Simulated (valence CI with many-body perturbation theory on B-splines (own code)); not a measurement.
# Ds XCV: E2, M1 decay

Calculated by relativistic CI+MBPT: six valence electrons over a frozen Dirac-Fock core [Ne], a basis of 9 s, 9 p, 8 d, 6 f, 3 g, 1 h functions for each j, with the one-electron correlation potential Σ1 (screened to all orders), the two-electron term Σ2, the three-electron term Σ3, Breit, model QED; selected single and double excitations, second order for the rest, scaled by the run's own slope (own B-spline code, finite nucleus).

No measured spectrum was set against this ion. As an estimate, large intervals hold to a few tenths of a per cent, small ones and those within an open d or f shell to about a per cent. Among the levels kept, up to 1600 cm⁻¹ of a level comes from second order outside the variational space, and about a tenth of that is noise between levels of different J, which matters for small intervals.

Lines 1 to 24 of 24 in falling wavelength, among levels below 3537.6 eV, chosen from the decays that carry over 1 % of a level's rate. Wavelengths and rates use the calculated energies. Electric multipoles are in the length gauge with retardation, E1 and E2 with the static RPA response of the core. M1 uses the relativistic operator with retardation. S is in atomic units (e²a₀⁴ for E2 and M2, e²a₀⁶ for E3), for M1 in squared Bohr magnetons. Weak lines are less certain than strong ones. Lines between different terms over intervals too small for the method are left out, as are lines whose strength nearly cancels. The highest levels of a list are the least certain.

Levels are named by their leading jj configuration (3d3/2^4 stands for four electrons in 3d with j = 3/2), which in mixed levels can hold well under half, so a name can repeat and another be missing. Letters in brackets count levels of one name in rising energy.

| λ vac (Å) | Upper | Lower | Type | A (s⁻¹) | S (a.u.) |
| --- | --- | --- | --- | --- | --- |
| 13880 | (3s^2 3p1/2^2 3p3/2 3d3/2) J=0 | (3s^2 3p1/2^2 3p3/2 3d3/2) J=1 | M1 | 1.14e+01 | 1.13e+00 |
| 751.2 | (3s^2 3p1/2^2 3p3/2 3d3/2) J=0 | (3s^2 3p1/2^2 3p3/2 3d3/2) J=2 | E2 | 6.51e-01 | 1.39e-04 |
| 369.8 | (3s^2 3p1/2^2 3p3/2^2) J=0 | (3s^2 3p1/2^2 3p3/2^2) J=2 | E2 | 3.15e+01 | 1.95e-04 |
| 25.48 | (3s^2 3p1/2^2 3p3/2 3d5/2) J=4 | (3s^2 3p1/2^2 3p3/2 3d3/2) J=3 | M1 | 6.47e+08 | 3.57e+00 |
| 4.776 | (3s^2 3p1/2 3p3/2^2 3d5/2) J=4 | (3s^2 3p1/2^2 3p3/2 3d5/2) J=3 | M1 | 4.53e+10 | 1.65e+00 |
| 4.776 | (3s^2 3p1/2 3p3/2^2 3d5/2) J=4 | (3s^2 3p1/2^2 3p3/2 3d5/2) J=3 | E2 | 1.83e+09 | 3.66e-05 |
| 4.714 | (3s^2 3p1/2 3p3/2^2 3d3/2) J=2 [a] | (3s^2 3p1/2^2 3p3/2 3d3/2) J=1 | M1 | 2.27e+10 | 4.41e-01 |
| 4.711 | (3s^2 3p1/2 3p3/2^2 3d3/2) J=2 [a] | (3s^2 3p1/2^2 3p3/2 3d3/2) J=3 | M1 | 1.94e+10 | 3.77e-01 |
| 4.711 | (3s^2 3p1/2 3p3/2^3) J=1 | (3s^2 3p1/2^2 3p3/2^2) J=0 | M1 | 4.86e+10 | 5.65e-01 |
| 4.709 | (3s^2 3p1/2 3p3/2^2 3d3/2) J=0 | (3s^2 3p1/2^2 3p3/2 3d3/2) J=1 | M1 | 1.46e+11 | 5.66e-01 |
| 4.696 | (3s^2 3p1/2 3p3/2^2 3d5/2) J=4 | (3s^2 3p1/2^2 3p3/2 3d5/2) J=4 | M1 | 9.85e+10 | 3.40e+00 |
| 4.696 | (3s^2 3p1/2 3p3/2^2 3d5/2) J=4 | (3s^2 3p1/2^2 3p3/2 3d5/2) J=4 | E2 | 4.43e+09 | 8.13e-05 |
| 4.692 | (3s^2 3p1/2 3p3/2^2 3d3/2) J=3 [a] | (3s^2 3p1/2^2 3p3/2 3d3/2) J=3 | M1 | 8.70e+10 | 2.33e+00 |
| 4.688 | (3s^2 3p1/2 3p3/2^3) J=2 | (3s^2 3p1/2^2 3p3/2^2) J=0 | E2 | 6.07e+09 | 6.14e-05 |
| 4.686 | (3s^2 3p1/2 3p3/2^2 3d3/2) J=2 [a] | (3s^2 3p1/2^2 3p3/2 3d3/2) J=2 | M1 | 7.59e+10 | 1.45e+00 |
| 4.681 | (3s^2 3p1/2 3p3/2^2 3d3/2) J=0 | (3s^2 3p1/2^2 3p3/2 3d3/2) J=2 | E2 | 6.17e+09 | 1.24e-05 |
| 4.678 | (3s^2 3p1/2 3p3/2^2 3d3/2) J=4 | (3s^2 3p1/2^2 3p3/2 3d3/2) J=3 | M1 | 2.44e+10 | 8.35e-01 |
| 4.678 | (3s^2 3p1/2 3p3/2^2 3d3/2) J=4 | (3s^2 3p1/2^2 3p3/2 3d3/2) J=3 | E2 | 1.55e+10 | 2.79e-04 |
| 4.652 | (3s^2 3p1/2 3p3/2^2 3d3/2) J=4 | (3s^2 3p1/2^2 3p3/2 3d3/2) J=2 | E2 | 6.74e+09 | 1.18e-04 |
| 4.652 | (3s^2 3p1/2 3p3/2^3) J=1 | (3s^2 3p1/2^2 3p3/2^2) J=2 | M1 | 1.25e+11 | 1.40e+00 |
| 4.652 | (3s^2 3p1/2 3p3/2^3) J=1 | (3s^2 3p1/2^2 3p3/2^2) J=2 | E2 | 1.57e+10 | 9.19e-05 |
| 4.630 | (3s^2 3p1/2 3p3/2^3) J=2 | (3s^2 3p1/2^2 3p3/2^2) J=2 | M1 | 7.52e+10 | 1.38e+00 |
| 4.630 | (3s^2 3p1/2 3p3/2^3) J=2 | (3s^2 3p1/2^2 3p3/2^2) J=2 | E2 | 2.22e+10 | 2.11e-04 |
| 4.629 | (3s^2 3p1/2 3p3/2^2 3d3/2) J=2 [b] | (3s^2 3p1/2^2 3p3/2 3d3/2) J=3 | M1 | 7.36e+10 | 1.35e+00 |

The run behind this took 6.9 min (wall time) on one thread of Intel Xeon at 2.3 GHz. The host was shared, so the time is rough.
